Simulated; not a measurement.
`BB(C)Cl` + `N=C=O` → `BN=C=O` + `CBCl` at 600 K and 1 bar (cleavage of the B–B bond).

Program: an electronic-structure code. Geometries: PBE0-D4/def2-TZVP. ΔE: electronic, gas phase. CCSD(T)/CBS adds triple-zeta CCSD(T) − MP2 to the extrapolated MP2 energy (def2 sets, frozen cores). This one scheme is used for every species. One conformer a species, not always the lowest.

| species | CCSD(T)/CBS energy (Eh) | H − E (kJ/mol) | S (J/(mol·K)) |
| --- | --- | --- | --- |
| `BB(C)Cl` | -550.43734 | 213.9 | 402.6 |
| `N=C=O` | -168.51995 | 83.3 | 274.5 |
| `BN=C=O` | -193.93341 | 127.5 | 336.9 |
| `CBCl` | -525.07110 | 169.4 | 342.6 |

H − E and S are ideal-gas, rigid-rotor, harmonic terms from PBE0-D4/def2-TZVP, for one conformer and one mirror image of each species. 1 Eh = 2625.50 kJ/mol, R = 8.31446 J/(mol·K).

Question: By hand: ΔE, ΔH, ΔS and ΔG.

Answer: ΔE = (-193.93341) + (-525.07110) − (-550.43734) − (-168.51995) = -0.04722 Eh = -124.0 kJ/mol. Δ(H − E) = 127.5 + 169.4 − 213.9 − 83.3 = -0.3, so ΔH = -124.3 kJ/mol. ΔS = 336.9 + 342.6 − 402.6 − 274.5 = 2.4 J/(mol·K). ΔG = -124.3 − 600 × (2.4)/1000 = -125.7 kJ/mol.

Question: By hand: the equilibrium constant, and the temperature at which ΔG would vanish if ΔH and ΔS stayed fixed.

Answer: log₁₀ K = −ΔG/(RT ln 10) = 10.9. ΔH and −TΔS have one sign here, so there is no such temperature.

The number of gas molecules stays the same, so ΔS is small and ΔH decides. A doubt of 5 kJ/mol in ΔE shifts log₁₀ K by 0.4 here. Other conformers and mirror images would add mixing entropy, several J/(mol·K) or more a flexible species. Modes under 60 cm⁻¹, often nearly free rotors, make the harmonic entropy too high. These are equilibria of isolated gas molecules and say nothing of rates. Largest T1 diagnostic: 0.018 (customary marks: 0.02 for closed shells, 0.045 for open ones).

ΔS is within the doubt of such terms, so its sign, and with it that verdict, could turn.

Wall-clock times of runs on species here (4 to 9 atoms): PBE0-D4/def2-TZVP relaxation (4 runs), 9 to 60 s each; PBE0-D4/def2-TZVP vibrational analysis (4 runs), 16 s to 2.2 min each. They ran on 2 threads of AMD EPYC 7R13 or Arm Neoverse V1 (where recorded). Some hosts were shared, so the times are rough. The program was a development build.
